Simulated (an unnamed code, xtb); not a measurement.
One start relaxed at several levels (xtb for GFN2-xTB, else the unnamed code in def2-TZVP; the unnamed code runs restricted): [Li(OH2)4]+, ligands placed rigidly round Li1: square pyramidal cap.

```xyz
13

Li     0.2634     0.5766     0.6190
O     -0.0725     1.3107    -1.0819
H     -0.9045     1.4481    -1.5405
H      0.5968     1.6921    -1.6560
O     -1.5912     0.3507     0.5179
H     -2.0353    -0.0804    -0.2153
H     -2.2930     0.7026     1.0693
O      0.1073    -1.2033     1.2237
H     -0.3605    -1.9488     0.8412
H      0.5579    -1.5554     1.9929
O      1.6437    -0.2420    -0.3807
H      2.3930    -0.7440    -0.0524
H      1.6947    -0.3069    -1.3371
```
Charge +1, spin multiplicity 1.

Bonds are judged by distance (1.2 times the sum of covalent radii, 1.32 for bridging hydrogen, 1.5 where pieces are held stiffly; atoms across a flat four-ring of two O, N, S or halogen bridges, and doubly bridged s-block atoms, are not joined).

```csv
level,first stationary point,lowering from it (kcal/mol),final structure,point group,Li–O bonds (Å),O–H bonds (Å),lowest mode (cm⁻¹),"rough cost (core-s, shared machine)"
GFN2-xTB,minimum,0.0,"same bonds, tetrahedral",S4,1.876 to 1.877,0.960,56,-
PBE0-D3(BJ),minimum,0.0,"same bonds, tetrahedral",S4,1.942,0.961,34,500
```
